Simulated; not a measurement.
A set of 12 reactions (group exchange), with CCSD(T)/CBS values in kJ/mol:

```tsv
reaction	ΔE
`OBBS` + `C[SiH2]O` → `O[SiH2]CBS` + `BO`	-37.5
`[CH3][Al]([F])[SH]` + `O=S(=O)(Cl)Cl` → `[CH3][Al]([SH])[Cl]` + `O=S(=O)(F)Cl`	0.1
`C=C1CC1[SiH3]` + `FC1=C[SiH2]1` → `[SiH3]C1=C[SiH2]1` + `C=C1CC1F`	-6.0
`[CH3][Ge]([F])([F])[AlH2]` + `CNC(C)C` → `CC(C)[NH][AlH2]` + `[CH3][Ge]([CH3])([F])[F]`	-160.3
`[SiH3]CC[SiH2][SiH2][GaH2]` + `CF` → `C[SiH2][GaH2]` + `F[SiH2]CC[SiH3]`	-190.6
`CCCC(=O)N(C)C` + `O=CO` → `CCCC(=O)O` + `CN(C)C=O`	-15.5
`[CH3][Zn][Se]C(F)(F)F` + `C=CNC` → `C=C[NH][Zn][CH3]` + `C[Se]C(F)(F)F`	54.3
`S[Si](S)(S)S` + `CCC` → `S[SiH](S)S` + `CC(C)S`	106.6
`OC[CH2][InH2]` + `CC` → `C[CH2][InH2]` + `CCO`	35.3
`[OH][GaH][Br]` + `[SiH3]OC1=CS1` → `[SiH3][O][GaH][Br]` + `OC1=CS1`	-5.6
`C=C[SiH2]BN` + `CCO[SiH3]` → `NB[SiH2][SiH3]` + `C=COCC`	117.5
`CO[SiH2]OC` + `FC[BH][AlH2]` → `CO[SiH2][BH][AlH2]` + `COCF`	176.0
```

Isolated molecules relaxed with PBE0-D4/def2-TZVP; ΔE leaves out vibrations. CCSD(T)/CBS adds triple-zeta CCSD(T) − MP2 to the extrapolated MP2 energy (def2 sets, frozen cores). This one scheme is used for every species. DFT in def2-TZVPP. B3LYP here is the variant with VWN-RPA as its local correlation; programs differ in this. def2 core potentials past Kr. For Br, Ga, Ge, In, Se outer-core shells are correlated without core-valence functions, which leaves a few kJ/mol of doubt a bond. Scalar relativity is left out up to krypton. Each species was taken in one conformer, which may not be the lowest. Close contacts that the SMILES don't draw, and that count in the energies: H···Ga 2.03 Å in `[SiH3]CC[SiH2][SiH2][GaH2]`; In···O 2.48 Å in `OC[CH2][InH2]`; Al···F 2.14 Å in `FC[BH][AlH2]`.

(1) Give the mean, mean absolute and largest difference (level minus CCSD(T)/CBS, kJ/mol) for: r2SCAN-D4, B3LYP-D4, ωB97X-V, ωB97M-V, B2PLYP, PBE, r2SCAN, PBE0, MP2/def2-TZVPP, CCSD/def2-TZVPP, CCSD(T)/def2-TZVPP, SCS-MP2/def2-QZVPP, HF/CBS(def2), MP2/CBS(def2). (An estimate is asked.)

The largest T1 diagnostic in the set is 0.016, for `O=S(=O)(Cl)Cl` (customary mark 0.02).

CCSD(T)/CBS is a level of theory with its own doubt, and the functionals carry their triple-zeta basis error, so these figures describe this set and don't rank the functionals.

Results:

(1) The program gave:
```tsv
level	mean	mean absolute	largest
r2SCAN-D4	-0.6	4.5	-19.5
B3LYP-D4	0.5	4.4	-8.5
ωB97X-V	-1.8	4.7	-12.6
ωB97M-V	-0.7	3.1	-10.0
B2PLYP	-1.9	2.7	-14.2
PBE	-0.8	11.1	-35.8
r2SCAN	-1.1	4.4	-19.4
PBE0	-1.7	9.2	-26.3
MP2/def2-TZVPP	-1.9	5.4	-12.7
CCSD/def2-TZVPP	-3.1	3.4	-10.6
CCSD(T)/def2-TZVPP	-2.3	3.0	-6.8
SCS-MP2/def2-QZVPP	-1.5	4.9	-16.8
HF/CBS(def2)	-6.5	14.5	-48.8
MP2/CBS(def2)	0.4	6.0	-11.6
```

Wall-clock times of runs on species here (5 to 21 atoms): PBE0-D4/def2-TZVPP single point (48 runs), 0.55 to 14 s each on 2 to 4 threads, plus one NVIDIA H100 GPU for 3 of the runs; wB97X-V/def2-TZVPP single point (48 runs), 1.8 to 29 s each on 2 to 4 threads, plus one NVIDIA H100 GPU for 3 of the runs; PBE0-D4/def2-TZVP relaxation (48 runs), 2.7 s to 3.2 min each on 2 to 4 threads, plus one NVIDIA H100 GPU for 5 of the runs; PBE0-D4/def2-TZVP vibrational analysis (39 runs), 7.5 s to 4.7 min each on 2 to 4 threads, plus one NVIDIA H100 GPU for one of the runs. They ran on various AMD EPYC, Arm Neoverse and Intel Xeon processors (where recorded). Some hosts and some GPUs were shared with other jobs. The program was a development build.
